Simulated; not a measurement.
Results of a calculation; reference values are marked as such.
Lv CI, configuration [Ne] 3s2 3p4 (not the ground configuration). Code: a radial shooting solver on a logarithmic mesh with Libxc functionals. Model: scalar-relativistic Kohn-Sham, PBE, spin-polarised, spherical densities, point nucleus; open shells are filled with parallel spins first (spin-orbit coupling, left out, can overturn this in heavy ions).

Local quantities along the radius. ELF = 1/(1 + alpha^2) is the electron localisation function; alpha = (tau - tau_W)/tau_unif compares the Pauli kinetic energy density with that of the uniform gas (summed over spins); 4 pi r^2 rho is in e/bohr; -r V(r) is the screened charge that the Kohn-Sham potential of spin up presents (atomic units). tau is taken from the large components.

r (bohr),ELF,alpha,4 pi r^2 rho,-r V(r)
0.0008225,1.000,0.01221,76.90,115.6
0.001013,1.000,0.01505,91.46,115.5
0.001257,1.000,0.01909,108.2,115.3
0.001547,0.999,0.02457,125.5,115.1
0.001921,0.999,0.03290,143.8,114.9
0.002365,0.998,0.04512,160.6,114.6
0.002935,0.996,0.06534,175.4,114.3
0.003613,0.991,0.09791,185.1,114.0
0.004485,0.976,0.1574,188.7,113.5
0.005521,0.936,0.2623,184.7,113.1
0.006853,0.823,0.4638,173.6,112.5
0.008437,0.612,0.7957,159.6,111.8
0.01047,0.395,1.236,148.0,111.1
0.01289,0.322,1.450,147.2,110.3
0.016,0.409,1.203,162.4,109.4
0.0197,0.604,0.8104,189.3,108.4
0.02445,0.770,0.5463,215.3,107.4
0.0301,0.831,0.4513,218.6,106.3
0.03736,0.791,0.5138,187.6,105.3
0.046,0.560,0.8859,136.3,104.3
0.05709,0.237,1.794,92.33,103.3
0.07029,0.268,1.651,78.74,102.5
0.08724,0.659,0.7195,80.48,102.0
0.1074,0.845,0.4287,69.32,101.5
0.1333,0.822,0.4653,40.12,101.0
0.1641,0.609,0.8014,14.75,100.7
0.2037,0.178,2.152,2.910,100.5
0.2508,0.013,8.704,0.3113,100.3
0.3113,0.000,64.52,0.01310,100.1

On this mesh the ELF has minima near r = 0.013, 0.063 bohr, which separate the shells, and maxima near 0.030 (0.83), 0.12 (0.85).

Self-consistent cycle (total energy in hartree, residual of the potential): 1: -36550.01010, 2e+02; 2: -36560.64557, 2e+02; 3: -36554.43561, 7e-01; 4: -36554.71365, 2e-01; 5: -36554.68387, 7e-03; 6: -36554.68455, 2e-05; 7: -36554.68455, 8e-06; 8: -36554.68455, 4e-06; 9: -36554.68455, 2e-06; 10: -36554.68455, 1e-06; 11: -36554.68455, 2e-07; 12: -36554.68455, 4e-09.

Time and hardware: the calculation behind this took 0.21 s on one thread of Arm Neoverse N1. The host was shared with other jobs, which can slow a run.
